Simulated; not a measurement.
The cluster B₂C₃ (the lowest singlet isomer of a short search). Charge 0, multiplicity 1. Geometry r2SCAN-D4/def2-SVP, basis def2-TZVP.

```xyz
5

B    -0.3380   -1.1237   -0.0272
B    -0.6831    0.2448    0.9226
C     0.0406    1.3745    0.4825
C     0.5974   -0.8254   -1.0419
C     0.3831    0.3298   -0.3359
```

```
run  HOMO (eV)  LUMO (eV)
  A      -7.17      -4.04
  B      -6.84      -4.22
  C      -9.08      -2.07
  D      -6.14      -4.76
  E      -8.24      -3.03
  F      -9.19      -2.04
```

B3LYP takes the VWN-RPA correlation. The structure comes from a short search, and lower isomers may exist.

Q: The runs used B3LYP, CAM-B3LYP, PBE, r2SCAN0, ωB97M-V, ωB97X-V. Estimate which is which.

A: A r2SCAN0 (25 % exact exchange); B B3LYP (20 % exact exchange); C ωB97M-V (range-separated); D PBE (0 % exact exchange); E CAM-B3LYP (range-separated); F ωB97X-V (range-separated). Exact exchange lowers occupied and raises empty levels; among semilocal functionals meta-GGAs tend to open the gap a little, and such runs are hard to tell apart. The gap grows from 1.38 eV (PBE) to 7.15 eV (ωB97X-V).

Run times: 6 timed runs behind this (inputs of 5 atoms) took 1.8 to 6 s of wall time each (median 2.8 s), on 2 threads of Arm Neoverse V1. Among them: wB97X-V/def2-TZVP single point, 5.5 s; wB97M-V/def2-TZVP single point, 6 s. This isn't a like-for-like benchmark. The hosts were shared with other jobs. The program was a development build.
